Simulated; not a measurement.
Species: the curium ion Cm51+. Configuration: [Kr] 4d9. Calculated with a radial shooting solver on a logarithmic mesh with Libxc functionals: Dirac Kohn-Sham, PBE, spin-unpolarised, spherical densities, finite nucleus; open shells are shared between the two j in proportion to 2j + 1; Fermi nuclear charge, rms radius 5.8153 fm.

Normalised radial functions P(r) = r R(r) (large component), r in bohr:

r           3d3/2
0.0005878  0.0001
0.0008425  0.0003
0.001208   0.0006
0.001717   0.0012
0.002461   0.0026
0.003528   0.0058
0.005056   0.0133
0.007247   0.0308
0.01031    0.0699
0.01477    0.1590
0.02117    0.3484
0.03035    0.7155
0.04349    1.3295
0.06185    2.1162
0.08864    2.7791
0.1271     2.7438
0.1821     1.8235
0.261      0.7014
0.3741     0.1257
0.532      0.0083
0.7625     0.0001

3d3/2: eigenvalue -6661.8 eV, 0 radial nodes, <r> = 0.126 bohr, 90 % of the charge inside 0.196 bohr.

The calculation behind this took 0.15 s (wall time) on one thread (processor not recorded).
